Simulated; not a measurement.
# Redistribution: SnH3Cl + Sn(CH3)(NH2) → SnH3(NH2) + Sn(CH3)Cl

Species: SnH3Cl `[Cl][SnH3]`, singlet; Sn(CH3)(NH2), singlet; SnH3(NH2), singlet; Sn(CH3)Cl, singlet. The partners trade Cl for NH2; both sit on Sn, so the bond types are kept.

Shapes, held fixed at every level: PBE0-D4/def2-TZVP. Flexible molecules stand in one conformer, not always the lowest. Programs: an electronic-structure code. The zero-point and thermal change to 298 K, harmonic and unscaled (PBE0-D4/def2-TZVP), is -0.4 kJ/mol.

```
               level                    kind  ΔH(298 K) (kJ/mol)  less CCSD(T)/def2-TZVPP core time (sum over the molecules)
         HF/def2-SVP            Hartree–Fock                +8.3                     -1.1                                  –
       HF/def2-TZVPP            Hartree–Fock                +6.3                     -3.1                                  –
   PBE-D4/def2-TZVPP                     GGA                +8.8                     -0.6                               14 s
r2SCAN-D4/def2-TZVPP                meta-GGA               +10.9                     +1.5                               26 s
 B3LYP-D4/def2-TZVPP           global hybrid                +8.2                     -1.2                               21 s
  wB97M-V/def2-TZVPP  range-separated hybrid                +9.5                     +0.1                               58 s
   B2PLYP/def2-TZVPP           double hybrid                +9.4                      0.0                               28 s
  CCSD(T)/def2-TZVPP   coupled cluster or CI                +9.4                      0.0                            3.9 min
```

The highest level, CCSD(T)/def2-TZVPP, gives ΔH(298 K) = +9.4 kJ/mol; the levels span +6.3 to +10.9. The column of differences is taken from that level and isn't an error. No measured value is set beside it here. For atoms past krypton def2 sets carry core potentials with scalar relativity. Outer-core shells of Sn are correlated, in sets that cover them unevenly. Core time is wall time times threads, on shared x86 and Arm servers, and rough.

Cost: 32 timed runs behind this (inputs of 5 to 8 atoms) took 0.65 to 75 s of wall time each (median 3.1 s), on 2 to 4 threads of Arm Neoverse V2 (where recorded). For example: CCSD(T)/def2-SVP single point (4 runs), 0.65 to 2.8 s each; PBE-D4/def2-TZVPP single point (4 runs), 1.1 to 1.9 s each; B3LYP-D4/def2-TZVPP single point (4 runs), 1.4 to 3.1 s each; wB97M-V/def2-TZVPP single point (4 runs), 3.6 to 8.5 s each; CCSD(T)/def2-TZVPP single point (4 runs), 5.5 to 42 s each; PBE0-D4/def2-TZVP vibrational analysis (4 runs), 15 to 75 s each. Each time covers all that its run computed. Some hosts were shared with other jobs. The program was a development build.
